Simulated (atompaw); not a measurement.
Cutoff test, boron (B), PAW (atompaw)

- Element: B (Z = 5)
- Generator: atompaw 4.2.0.5
- Type: PAW
- Functional: PBEsol
- Relativity: non-relativistic
- Frozen core: [He]
- Valence charge: 3
- Reference configuration: 2s1.5 2p0 (charge +1.5)
- Partial waves: 2s (bound): rc 1.65 bohr; 2s channel at -1.25 Ry: rc 1.55 bohr; 2p (bound, empty): rc 1.65 bohr; 2p channel at 0.25 Ry: rc 1.65 bohr
- Local potential: ultrasoft scheme with l = 2 at 0 Ry, radius 1.35 bohr
- Core correction: smooth core density matched at 1.65 bohr
- Augmentation charge: sinc compensation charge, radius 1.55 bohr; PAW radius 1.65 bohr; waves and projectors: custom polynom gramschmidtortho

The pseudo-atom Hamiltonian at the reference potential is diagonalised in spherical Bessel functions j_l(qr) that vanish at 20 bohr, with q² up to the cutoff. All-electron valence levels (Ry): 2s -1.8537, 2p -1.4038.

Task: How do the lowest levels (Ry) of each channel move with the cutoff, and are there ghosts?

Result:

```csv
cutoff (Ry),s #1,p #1,d #1,f #1,f #2,Σ f·Δε (mRy)
8,-1.8430,-1.2800,-0.3519,-0.1439,-0.0440,16.0
10,-1.8471,-1.3308,-0.3528,-0.1439,-0.0440,9.8
12,-1.8504,-1.3651,-0.3533,-0.1439,-0.0440,4.9
18,-1.8534,-1.3993,-0.3537,-0.1439,-0.0440,0.4
21,-1.8536,-1.4024,-0.3538,-0.1439,-0.0440,0.1
25,-1.8536,-1.4036,-0.3538,-0.1439,-0.0440,0.1
400,-1.8537,-1.4038,-0.3539,-0.1439,-0.0440,0.0
```

Result: no extra level below or beside the all-electron valence levels (s, p, d, f tested); 10 mRy is reached at 10 Ry and 1 mRy at 18 Ry.

The cutoffs count occupied waves only; the empty 2p level needs 18 Ry at the loose tolerance.

Timing: the atompaw run behind this needed 0.2 s of wall time on one thread (processor not recorded).
